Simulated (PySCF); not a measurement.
# Finite-field polarisability of F⁻ (fluorine, charge -1)

[Ne], closed-shell 1S. Computed with PySCF 2.14 in aug-cc-pCVTZ-DK with one added diffuse shell each of s, p, d, f type (8s7p5d3f, 75 functions), with the spin-free X2C one-electron Hamiltonian (Gaussian nucleus). Frozen: 1s2. Energy changes in a uniform field (μhartree):

```csv
axis,F (au),HF,MP2,CCSD,CCSD(T)
x,0.0044,-100.008,-150.917,-136.672,-152.546
x,0.0088,-401.155,-606.981,-549.794,-614.655
```

(1) Derive α along x at CCSD(T) from the two fields.

(2) And the mean polarisability at each level?

## Answers

(1) With ΔE = −αF²/2 − γF⁴/24, α = −(16 ΔE(F) − ΔE(2F))/(6F²) = 15.72 bohr³.

(2) HF 10.32, MP2 15.56, CCSD 14.09, CCSD(T) 15.72 bohr³.
